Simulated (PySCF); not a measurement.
Isomers of C4H14OSi3.

All values: PBE0/pcSseg-1 (PySCF) at GFN2-xTB geometries, gas phase, one conformer each.

Question: Rank by HOMO energy, highest first.
A. `[CH3:1][SiH2:2][C:3](=[O:4])[C@@H:5]([SiH3:6])[CH2:7][SiH3:8]` with C1–Si2–C3–O4 -36°, Si2–C3–C5–Si6 81°, C3–C5–C7–Si8 -32°
B. `[CH3:1][O:2][Si@@H:3]1[CH2:4][C@@H:5]([CH2:6][SiH3:7])[SiH2:8]1` with C1–O2–Si3–C4 54°, C4–C5–C6–Si7 -174°, O2–Si3–C4–C5 -104°, Si3–C4–C5–C6 -141°, C4–C5–Si8–Si3 12°, O2–Si3–Si8–C5 104°
C. `[CH3:1][C:2]([CH3:3])([SiH3:4])[C:5](=[O:6])[SiH2:7][SiH3:8]` with C1–C2–C5–O6 30°, C2–C5–Si7–Si8 93°
D. `[CH2:1]=[CH:2][SiH2:3][C@@H:4]([SiH3:5])[SiH2:6][O:7][CH3:8]` with C1–C2–Si3–C4 -109°, C2–Si3–C4–Si5 66°, Si3–C4–Si6–O7 -57°, C4–Si6–O7–C8 180°
E. `[O:1]=[CH:2][SiH2:3][CH2:4][C@@H:5]([SiH3:6])[CH2:7][SiH3:8]` with O1–C2–Si3–C4 124°, C2–Si3–C4–C5 -52°, Si3–C4–C5–Si6 -61°, C4–C5–C7–Si8 61°
F. `[SiH3:1][SiH2:2][O:3][SiH2:4][CH2:5][CH:6]1[CH2:7][CH2:8]1` with Si1–Si2–O3–Si4 172°, Si2–O3–Si4–C5 175°, O3–Si4–C5–C6 -179°, Si4–C5–C6–C7 -152°

Answer: C (-6.76 eV), E (-6.90 eV), A (-7.06 eV), B (-7.22 eV), F (-7.51 eV), D (-7.80 eV).

Question: Rank by the highest IAO charge on any atom, lowest value first.
A. `[O:1]=[CH:2][SiH2:3][CH2:4][C@@H:5]([SiH3:6])[CH2:7][SiH3:8]` with O1–C2–Si3–C4 124°, C2–Si3–C4–C5 -52°, Si3–C4–C5–Si6 -61°, C4–C5–C7–Si8 61°
B. `[CH2:1]=[CH:2][SiH2:3][O:4][SiH2:5][SiH:6]([CH3:7])[CH3:8]` with C1–C2–Si3–O4 -150°, C2–Si3–O4–Si5 43°, Si3–O4–Si5–Si6 -44°, O4–Si5–Si6–C7 67°
C. `[CH3:1][C:2]([CH3:3])([SiH3:4])[C:5](=[O:6])[SiH2:7][SiH3:8]` with C1–C2–C5–O6 30°, C2–C5–Si7–Si8 93°
D. `[CH2:1]=[CH:2][SiH2:3][C@@H:4]([SiH3:5])[SiH2:6][O:7][CH3:8]` with C1–C2–Si3–C4 -109°, C2–Si3–C4–Si5 66°, Si3–C4–Si6–O7 -57°, C4–Si6–O7–C8 180°
E. `[CH3:1][SiH2:2][C:3](=[O:4])[C@@H:5]([SiH3:6])[CH2:7][SiH3:8]` with C1–Si2–C3–O4 -36°, Si2–C3–C5–Si6 81°, C3–C5–C7–Si8 -32°
F. `[CH3:1][O:2][Si@@H:3]1[CH2:4][C@@H:5]([CH2:6][SiH3:7])[SiH2:8]1` with C1–O2–Si3–C4 54°, C4–C5–C6–Si7 -174°, O2–Si3–C4–C5 -104°, Si3–C4–C5–C6 -141°, C4–C5–Si8–Si3 12°, O2–Si3–Si8–C5 104°

Answer: C (+0.600 e), A (+0.687 e), E (+0.714 e), F (+0.862 e), D (+1.002 e), B (+1.022 e).

Question: Rank by LUMO energy, lowest first.
A. `[CH3:1][O:2][Si@@H:3]1[CH2:4][C@@H:5]([CH2:6][SiH3:7])[SiH2:8]1` with C1–O2–Si3–C4 54°, C4–C5–C6–Si7 -174°, O2–Si3–C4–C5 -104°, Si3–C4–C5–C6 -141°, C4–C5–Si8–Si3 12°, O2–Si3–Si8–C5 104°
B. `[CH3:1][C:2]([CH3:3])([SiH3:4])[C:5](=[O:6])[SiH2:7][SiH3:8]` with C1–C2–C5–O6 30°, C2–C5–Si7–Si8 93°
C. `[SiH3:1][SiH2:2][O:3][SiH2:4][CH2:5][CH:6]1[CH2:7][CH2:8]1` with Si1–Si2–O3–Si4 172°, Si2–O3–Si4–C5 175°, O3–Si4–C5–C6 -179°, Si4–C5–C6–C7 -152°
D. `[CH3:1][SiH2:2][C:3](=[O:4])[C@@H:5]([SiH3:6])[CH2:7][SiH3:8]` with C1–Si2–C3–O4 -36°, Si2–C3–C5–Si6 81°, C3–C5–C7–Si8 -32°

Answer: D (-1.61 eV), B (-1.39 eV), A (-0.52 eV), C (-0.37 eV).

All values together:

```csv
SMILES,μ (D),HOMO (eV),LUMO (eV),lowest IAO charge (e),highest IAO charge (e),lowest Hirshfeld charge (e),highest Hirshfeld charge (e)
C=C[SiH2]O[SiH2][SiH](C)C,1.42,-7.61,-0.62,-0.889 (O),+1.022 (Si),-0.305 (O),+0.404 (Si)
C=C[SiH2][C@@H]([SiH3])[SiH2]OC,0.82,-7.80,-0.30,-0.941 (C),+1.002 (Si),-0.280 (C),+0.382 (Si)
CC(C)([SiH3])C(=O)[SiH2][SiH3],2.46,-6.76,-1.39,-0.418 (C),+0.600 (Si),-0.214 (O),+0.318 (Si)
[SiH3][SiH2]O[SiH2]CC1CC1,0.39,-7.51,-0.37,-0.892 (O),+1.025 (Si),-0.305 (O),+0.406 (Si)
O=C[SiH2]C[C@@H]([SiH3])C[SiH3],2.74,-6.90,-1.45,-0.526 (C),+0.687 (Si),-0.211 (O),+0.336 (Si)
C[SiH2]C(=O)[C@@H]([SiH3])C[SiH3],3.68,-7.06,-1.61,-0.708 (C),+0.714 (Si),-0.206 (C),+0.341 (Si)
CO[Si@@H]1C[C@@H](C[SiH3])[SiH2]1,0.94,-7.22,-0.52,-0.619 (O),+0.862 (Si),-0.227 (O),+0.334 (Si)
```

Conformers: `[CH2:1]=[CH:2][SiH2:3][O:4][SiH2:5][SiH:6]([CH3:7])[CH3:8]` with C1–C2–Si3–O4 -150°, C2–Si3–O4–Si5 43°, Si3–O4–Si5–Si6 -44°, O4–Si5–Si6–C7 67°; `[CH2:1]=[CH:2][SiH2:3][C@@H:4]([SiH3:5])[SiH2:6][O:7][CH3:8]` with C1–C2–Si3–C4 -109°, C2–Si3–C4–Si5 66°, Si3–C4–Si6–O7 -57°, C4–Si6–O7–C8 180°; `[CH3:1][C:2]([CH3:3])([SiH3:4])[C:5](=[O:6])[SiH2:7][SiH3:8]` with C1–C2–C5–O6 30°, C2–C5–Si7–Si8 93°; `[SiH3:1][SiH2:2][O:3][SiH2:4][CH2:5][CH:6]1[CH2:7][CH2:8]1` with Si1–Si2–O3–Si4 172°, Si2–O3–Si4–C5 175°, O3–Si4–C5–C6 -179°, Si4–C5–C6–C7 -152°; `[O:1]=[CH:2][SiH2:3][CH2:4][C@@H:5]([SiH3:6])[CH2:7][SiH3:8]` with O1–C2–Si3–C4 124°, C2–Si3–C4–C5 -52°, Si3–C4–C5–Si6 -61°, C4–C5–C7–Si8 61°; `[CH3:1][SiH2:2][C:3](=[O:4])[C@@H:5]([SiH3:6])[CH2:7][SiH3:8]` with C1–Si2–C3–O4 -36°, Si2–C3–C5–Si6 81°, C3–C5–C7–Si8 -32°; `[CH3:1][O:2][Si@@H:3]1[CH2:4][C@@H:5]([CH2:6][SiH3:7])[SiH2:8]1` with C1–O2–Si3–C4 54°, C4–C5–C6–Si7 -174°, O2–Si3–C4–C5 -104°, Si3–C4–C5–C6 -141°, C4–C5–Si8–Si3 12°, O2–Si3–Si8–C5 104°.

Time and hardware: 7 timed runs behind this (PBE0/pcSseg-1 NMR shielding; inputs of 22 atoms) needed 77 s to 2.7 min of wall time each (median 93 s), on one thread of various Arm Neoverse and Intel Xeon processors. The hosts were shared with other jobs, which can slow a run.
